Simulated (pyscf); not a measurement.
Optimised with ωB97X-D3(BJ)/def2-SVP in PySCF. MP2 and CC: frozen core, UHF for open shells. ΔMP2 is the change of the MP2 total energy from the triple- to the quadruple-zeta basis.

**Question.** For the elementary gas-phase step germane (GeH₄) + Cl–GeH: [singlet] -> Cl–GeH₂–GeH₃ (singlet surface; Ge–H broken, Ge–Ge, Ge–H formed), what barrier and reaction energy does CCSD(T)/def2-TZVPP + ΔMP2(QZVPP) give, measured from the separated reactants?

**Answer.** ΔE‡ = 40.0 kJ/mol, ΔE = -146.6 kJ/mol. Zero-point energy shifts the barrier by +5.1 kJ/mol. It is an insertion, with an imaginary mode of 545i cm⁻¹. On the reactant side the descent ends in a complex (not fully relaxed), 31.3 kJ/mol under the separated species and 63.7 kJ/mol under the saddle at ωB97X-D3(BJ)/def2-TZVP. One saddle was located; it need not be the lowest between these sides. The CCSD(T) − MP2 part came from the unnamed code, without density fitting, on the same reference. The frozen core leaves the outer d or s,p core shells of the metals and heavy elements correlated in the MP2 and CC values, and def2-TZVPP describes them poorly, which can shift differences by a few kcal/mol. Elements up to Kr have no core potential and no relativistic terms here.
